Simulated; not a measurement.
All-electron atom: the californium ion Cf38+ in [Kr] 4d10 4f13.75 5f0.25 (fractional occupations, a model configuration).

All-electron calculation, non-relativistic Kohn-Sham, r2SCAN, spin-polarised, spherical densities, point nucleus; open shells are filled with parallel spins first (spin-orbit coupling, left out, can overturn this in heavy ions); meta-GGA in the generalised Kohn-Sham scheme; relativity is left out, which matters for an element this heavy. Program: a radial shooting solver on a logarithmic mesh with Libxc functionals.

Energy parts (eV):
| part | energy |
|---|---|
| total | -791973.99 |
| kinetic | 791870.16 |
| electron-nucleus | -1798838.27 |
| Hartree | 226789.68 |
| exchange-correlation | -11795.56 |

Orbitals (lengths in bohr, moments of r in powers of bohr; <r^-3> diverges for s and p1/2):
orbital  occ.  eigenvalue (eV)  <r^-3>
1s down     1        -115940.7       -
1s up       1        -115940.7       -
2s up       1        -21442.34       -
2s down     1        -21442.31       -
2p up       3        -20826.25   34310
2p down     3        -20826.23   34310
3s up       1        -6433.718       -
3s down     1        -6432.831       -
3p up       3        -6129.349    7928
3p down     3        -6128.558    7929
3d up       5        -5562.961    1451
3d down     5        -5562.418    1451
4s up       1        -2538.619       -
4s down     1        -2538.059       -
4p up       3        -2393.192    2197
4p down     3        -2392.588    2197
4d up       5        -2122.853   376.5
4d down     5        -2122.138   376.4
4f up       7        -1750.324   102.6
4f down  6.75        -1749.369   102.6
5s up       0        -1327.494       -
5s down     0        -1324.813       -
5p up       0        -1261.477   781.3
5p down     0        -1258.653   786.0
5d up       0        -1142.051   130.9
5d down     0        -1139.007   131.7
5f up    0.25        -989.0636   34.30
5f down     0        -985.8449   34.53
6f up       0        -654.8673   18.07

The highest occupied level is 5f up at -989.06 eV. The configuration is held as typed, so some empty levels lie below it. Summed over all electrons, <r^2> = 4.106 bohr^2, which gives a Langevin (diamagnetic) susceptibility term of -3.25 x 10^-6 cm^3/mol.

The run behind this took 0.26 s (wall time) on one thread (processor not recorded).
